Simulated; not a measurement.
Values are calculated unless marked as measured or tabulated.
Species: the radon ion Rn3+. Configuration: [Hg] 6p3.

Level of theory: Dirac Kohn-Sham, PBE, spin-unpolarised, spherical densities, finite nucleus; open shells are shared between the two j in proportion to 2j + 1; Fermi nuclear charge, rms radius 5.6915 fm (a radial shooting solver on a logarithmic mesh with Libxc functionals).

Energy parts (hartree):
part                       energy
total                 -23609.6862
kinetic                27967.5660
electron-nucleus      -60051.4408
Hartree                 8897.4291
exchange-correlation    -423.2406

Orbitals (lengths in bohr, moments of r in powers of bohr; r(max) is where P^2 peaks):
orbital  occ.  eigenvalue (hartree)       <r^4>    r(max)
1s1/2       2             -3615.659   2.787e-07  0.009126
2s1/2       2             -658.7626  0.00003909   0.05366
2p1/2       2             -634.2147  0.00002275   0.03889
2p3/2       4             -533.1373  0.00003891   0.04708
3s1/2       2             -162.4117    0.001400    0.1511
3p1/2       2             -151.1922    0.001201    0.1403
3p3/2       4             -128.3317    0.001780    0.1568
3d3/2       4             -109.9879    0.001149    0.1212
3d5/2       6             -105.2012    0.001290    0.1257
4s1/2       2             -39.59204     0.02968    0.3381
4p1/2       2             -34.63101     0.03080    0.3347
4p3/2       4             -28.88478     0.04451    0.3674
4d3/2       4             -20.82445     0.04925    0.3569
4d5/2       6             -19.75367     0.05477    0.3666
4f5/2       6              -9.23337     0.07005    0.3187
4f7/2       8              -8.97455     0.07399    0.3230
5s1/2       2              -8.52518      0.6232    0.7209
5p1/2       2              -6.72515      0.7938    0.7490
5p3/2       4              -5.52287       1.178    0.8226
5d3/2       4              -2.93296       2.498    0.9197
5d5/2       6              -2.76885       2.836    0.9463
6s1/2       2              -1.86557       17.81     1.619
6p1/2       1              -1.40036       29.96     1.803
6p3/2       2              -1.22277       44.38     1.999

The highest occupied level is 6p3/2 at -33.273 eV. The electron density at the nucleus is 3.76e+06 e/bohr^3. The density falls to 0.001 e/bohr^3 at r = 3.78 bohr.

Timing: the calculation behind this took 0.23 s (wall time) on one thread (processor not recorded).
